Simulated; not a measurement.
Computed with an electronic-structure code on PBE0-D4/def2-TZVP structures; ΔE is electronic, products minus reactants. CCSD(T)/CBS adds triple-zeta CCSD(T) − MP2 to the extrapolated MP2 energy (def2 sets, frozen cores). Functionals use def2-TZVPP. For Ga outer-core shells are correlated without core-valence functions, which leaves a few kJ/mol of doubt a bond. Scalar relativity is left out up to krypton. One conformer a species, not always the lowest.

`O=[CH][Ga]([OH])[OH]` + dimethylamine → `CN(C)C=O` + `[OH][GaH][OH]`  (substitution at a C–Ga bond)

`O=[CH][Ga]([OH])[OH]`:

Cartesian coordinates in Å:
```
O -1.830 -1.462 -0.583
C -1.168 -1.104 0.355
Ga 0.305 0.250 0.071
O 1.322 0.825 1.412
O 0.663 0.939 -1.533
H -1.372 -1.520 1.368
H 1.984 1.467 1.143
H 0.095 0.606 -2.232
```

`CNC`:

Z-matrix (Å, degrees):
```
C
N 1 1.445
H 1 1.094 2 109.4
H 1 1.092 2 110.0 3 117.9
H 1 1.104 2 114.0 3 -120.2
C 2 1.445 1 112.8 3 65.3
H 2 1.011 1 109.8 3 -171.9
H 6 1.104 2 114.0 1 54.9
H 6 1.094 2 109.4 1 -65.3
H 6 1.092 2 110.0 1 176.8
```

`CN(C)C=O`:

Z-matrix (Å, degrees):
```
C
N 1 1.439
H 1 1.095 2 110.7
H 1 1.088 2 108.3 3 -119.9
H 1 1.095 2 110.7 3 120.2
C 2 1.436 1 118.0 3 -60.2
C 2 1.353 1 120.3 3 119.7
H 6 1.091 2 109.6 1 -180.0
H 6 1.095 2 111.1 1 -60.2
H 6 1.095 2 111.1 1 60.2
O 7 1.210 2 125.7 1 0.0
H 7 1.107 2 111.8 1 -180.0
```

`[OH][GaH][OH]`:

Cartesian coordinates in Å:
```
O -0.777 0.625 -1.013
Ga 0.498 -0.059 0.035
O -0.160 -0.821 1.498
H -0.460 1.046 -1.814
H 2.018 -0.022 -0.250
H -1.118 -0.769 1.543
```

```json
{"level": "PBE-D4", "ΔE (kJ/mol)": "-103.2"}
{"level": "BHLYP-D4", "ΔE (kJ/mol)": "-101.5"}
{"level": "PBE0", "ΔE (kJ/mol)": "-104.6"}
{"level": "r2SCANh", "ΔE (kJ/mol)": "-109.5"}
{"level": "HF/def2-SVP", "ΔE (kJ/mol)": "-107.1"}
{"level": "CCSD(T)/def2-TZVPP", "ΔE (kJ/mol)": "-92.7"}
{"level": "HF/def2-QZVPP", "ΔE (kJ/mol)": "-95.9"}
{"level": "MP2/CBS(def2)", "ΔE (kJ/mol)": "-101.5"}
```

What does CCSD(T)/CBS give? (An estimate is asked.)

The program gave: -93.2 kJ/mol. The listed levels differ from it by -10.0, -8.3, -11.4, -16.3, -13.9, 0.5, -2.7, -8.3 kJ/mol.

What do rigid-rotor, harmonic-oscillator terms from PBE0-D4/def2-TZVP frequencies (298.15 K, 1 bar) make of the CCSD(T)/CBS value? (An estimate is asked.)

The calculation gave: ΔZPE = -2.7 kJ/mol, ΔH = -98.1 kJ/mol, ΔS = -19 J/(mol·K), ΔG = -92.5 kJ/mol.

Largest T1 diagnostic among the species: 0.016.

Leaving LDA and LC-ωPBE aside and taking each functional with its dispersion term where it has one, the values, not all of them listed here, spread over 15.5 kJ/mol, from B97M-V to BLYP-D4. LDA lies −29.5 kJ/mol from PBE without D4. From PBE to PBE0 (25 % exact exchange), in def2-TZVPP and without D4, ΔE moves by −3.2 kJ/mol. At CCSD(T), def2-SVP lies −12.4 kJ/mol from the extrapolated value and def2-TZVPP +0.5 kJ/mol.

CCSD(T)/CBS has its own doubt, a few kJ/mol and more with outer-core shells, so smaller differences from it don't rank the levels.

Wall times of runs on species here (6 to 12 atoms): BLYP-D4/def2-TZVPP single point (4 runs), 0.91 to 2.9 s each on 2 to 4 threads; PBE-D4/def2-TZVPP single point (4 runs), 1 to 3.8 s each on 2 to 4 threads; PBE0-D4/def2-TZVPP single point (4 runs), 1.1 to 4.1 s each on 2 to 4 threads; MP2/def2-QZVPP single point (3 runs), 5.5 to 19 s each on 2 to 4 threads; PBE0-D4/def2-TZVP relaxation (4 runs), 10 to 18 s each on 2 to 4 threads, plus one NVIDIA H100 GPU for one of the runs; PBE0-D4/def2-TZVP vibrational analysis (4 runs), 31 s to 1.8 min each on 2 to 4 threads, plus one NVIDIA H100 GPU for one of the runs. They ran on various AMD EPYC and Arm Neoverse processors (where recorded). Some hosts and some GPUs were shared with other jobs. The program was a development build.
